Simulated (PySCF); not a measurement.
A structure optimised at GFN2-xTB (Å):
```
atom  x, y, z in Å
C1     2.386    0.355   -0.126
C2     1.220   -0.594   -0.374
N3     0.042   -0.176    0.348
C4    -0.546    1.086   -0.089
C5    -2.012    0.898    0.145
C6    -2.276   -0.364    0.430
C7    -1.018   -1.175    0.417
H8     3.293   -0.040   -0.578
H9     2.545    0.468    0.943
H10    2.188    1.335   -0.552
H11    1.030   -0.671   -1.463
H12    1.488   -1.590   -0.010
H13   -0.135    1.916    0.497
H14   -0.352    1.297   -1.157
H15   -2.711    1.711    0.061
H16   -3.236   -0.806    0.628
H17   -0.897   -1.783    1.321
H18   -1.017   -1.861   -0.451
```

Neutral, closed shell.

**Question.** Which heavy atoms are bonded, and with what formal order?

**Answer.** C1–C2 1.52 Å (single); C2–N3 1.44 Å (single); N3–C4 1.46 Å (single); C4–C5 1.50 Å (single); C5–C6 1.32 Å (double); C6–C7 1.50 Å (single); N3–C7 1.46 Å (single). Bonds to hydrogen (Å): C1–H8 1.09; C1–H9 1.09; C1–H10 1.09; C2–H11 1.11; C2–H12 1.09; C4–H13 1.10; C4–H14 1.11; C5–H15 1.08; C6–H16 1.08; C7–H17 1.10; C7–H18 1.11.

**Question.** Which species is it?

**Answer.** `CCN1CC=CC1`, C6H11N. Among its features: C=C double bond and amine.

**Question.** Name the point group.

**Answer.** C1 (no symmetry element, even within 0.4 Å).

**Question.** Which rings does it hold?

**Answer.** N3–C4–C5–C6–C7 (5 members, 0.08 Å rms from planarity).

**Question.** Describe the place of each heavy atom.

**Answer.** C1: methyl carbon; C2: sp3 carbon bound to nitrogen; N3: tertiary amine nitrogen; C4/C7: sp3 carbon bound to nitrogen; C5/C6: alkene CH carbon.

**Question.** What is the arrangement about C5?

**Answer.** It has 3 neighbours (C4, C6, H15) and is planar (angles 127.6°, 122.0° and 110.5°, sum 360.0°, 0.01 Å off the plane of its three neighbours).

**Question.** What is the arrangement about C4?

**Answer.** It has 4 neighbours (N3, C5, H13, H14) and is distorted tetrahedral (angles from 103.8° to 112.6°).

The numbers are calculated, not measured.

Time and hardware: the PBE0/pcSseg-1 NMR shielding run behind this (18 atoms in its input) took 28 s (wall time) on one thread of Intel Xeon Platinum 8488C, with a peak memory of 0.78 GiB. The host was shared, so the time is rough.
